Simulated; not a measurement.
Computed with an electronic-structure code on PBE0-D4/def2-TZVP structures; ΔE is electronic, products minus reactants. CCSD(T)/CBS adds triple-zeta CCSD(T) − MP2 to the extrapolated MP2 energy (def2 sets, frozen cores). DFT in def2-TZVPP. B3LYP here is the variant with VWN-RPA as its local correlation; programs differ in this. Each species was taken in one conformer, which may not be the lowest.

`B/C=C/CC` + `CC1=CS1` → `BC1=C(C)S1` + `C=CCC`  (formal exchange of groups at a B–C bond)

CCSD(T)/CBS gives -9.5 kcal/mol.

Question: Another level gave -14.9 kcal/mol. Which?
A. PBE/def2-TZVPP
B. CCSD(T)/def2-TZVPP
C. B3LYP/def2-TZVPP
D. SCS-MP2/def2-TZVPP

Answer: A. PBE -14.9, B3LYP -12.5, CCSD(T)/def2-TZVPP -10.0, SCS-MP2/def2-TZVPP -8.7 kcal/mol.

Largest T1 diagnostic among the species: 0.018.

From PBE to PBE0 (25 % exact exchange), in def2-TZVPP and without D4, ΔE moves by +3.1 kcal/mol. In def2-TZVPP, CCSD(T) changes the Hartree–Fock value by −3.2 kcal/mol (the triples alone add −1.4 kcal/mol) and MP2 changes it by −2.9 kcal/mol.

CCSD(T)/CBS has its own doubt, a few kJ/mol and more with outer-core shells, so smaller differences from it don't rank the levels.

Wall times of runs on species here (8 to 14 atoms): PBE0-D4/def2-TZVPP single point (4 runs), 1.1 to 5.5 s each on 2 to 4 threads; PBE0-D4/def2-TZVP vibrational analysis (3 runs), 80 s to 3.8 min each on 2 threads. They ran on various AMD EPYC and Arm Neoverse processors (where recorded). Some hosts were shared, and the program was a development build.
